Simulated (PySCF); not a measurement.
Caution: the highest occupied level lies above zero, a sign of self-interaction error and of too few diffuse functions. Caution: the restricted solution is unstable towards spin-unrestricted or complex orbitals, so a lower solution exists.

C2H3BN, SMILES `[C-]#[N+][B-]C` (charge -1, multiplicity 1)

All values below come from B3LYP-D3(BJ)/def2-TZVPD run with PySCF.

```
Property                                       Value
------------  --------------------------------------
HOMO                                         0.69 eV
total energy                            -157.6390 Ha
cost          about 30 core-seconds (a rough figure)
```

```xyz
7

C      2.6143     0.0458    -0.2468
N      1.5289    -0.3788    -0.0669
B      0.2372    -1.0028     0.1677
C     -0.9026     0.1051     0.0609
H     -1.9173    -0.2604     0.2142
H     -0.8542     0.5901    -0.9299
H     -0.7063     0.9009     0.8009
```
Charge -1, spin multiplicity 1.
